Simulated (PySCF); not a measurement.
# Spin states and ions at one geometry of Ra(OH)2

PySCF 2.14.0, RKS B3LYP, Ra CRENBL with ECP78, O def2-SVP, H def2-SVP; non-relativistic Hamiltonian with scalar-relativistic core potentials where named; density fitting; no spin-orbit coupling; singlets restricted, open shells unrestricted. The geometry is relaxed for charge 0, singlet, vacuum:

```xyz
5

Ra    0.2008   -1.2018    0.0817
O    -0.0180    0.2401    1.9414
H    -0.1439    1.0330    2.4718
O    -0.0180   -0.0248   -1.9561
H    -0.1439    0.6891   -2.5889
```

Energies count from the relaxed state; an electron taken off or put on is at rest in vacuum. Charges and spins are Mulliken's.

Q: Order these states by energy, lowest first.
A. charge 0, triplet, vacuum
B. charge -1, doublet, vacuum
C. charge 0, singlet, vacuum
D. charge +1, doublet, vacuum

A: B (-0.32 eV), C (0.00 eV), A (3.75 eV), D (8.00 eV).

Q: How do charge and spin on the first atom follow?

A: 
```json
{"state": "charge 0, singlet, vacuum", "spin squared": "0.00", "charge on Ra1 (e)": "1.01", "spin on Ra1 (e)": "0.00", "dipole about the centre of mass (D)": "4.70"}
{"state": "charge 0, triplet, vacuum", "spin squared": "2.01", "charge on Ra1 (e)": "0.48", "spin on Ra1 (e)": "0.97", "dipole about the centre of mass (D)": "2.21"}
{"state": "charge +1, doublet, vacuum", "spin squared": "0.76", "charge on Ra1 (e)": "1.41", "spin on Ra1 (e)": "-0.06", "dipole about the centre of mass (D)": "0.86"}
{"state": "charge -1, doublet, vacuum", "spin squared": "0.75", "charge on Ra1 (e)": "0.07", "spin on Ra1 (e)": "1.00", "dipole about the centre of mass (D)": "2.48"}
```

With an electron taken off (doublet) the charges change, summed by element, by Ra +0.40 e, O +0.44 e, H +0.16 e. The vertical ionisation energy is 8.00 eV, against −ε(HOMO) = 5.76 eV of the relaxed state. The level lies 2.2 eV too high, as is usual for semilocal functionals and global hybrids, which keep a self-interaction error.

With an electron put on (doublet) the charges change, summed by element, by Ra -0.94 e, O +0.01 e, H -0.07 e. The vertical electron affinity is 0.32 eV, against −ε(LUMO) = 1.54 eV of the relaxed state. The basis has no diffuse functions, which an added electron needs. The added electron's level lies above zero.

Open shells may have lower solutions than those found. Hard to converge, so the more doubtful: charge 0, triplet, vacuum.

Timing: 6 timed runs behind this (inputs of 5 atoms) took 0.9 to 34 s of wall time each (median 6.4 s), on 2 threads of Arm Neoverse V2. The hosts were shared with other jobs, which can slow a run.
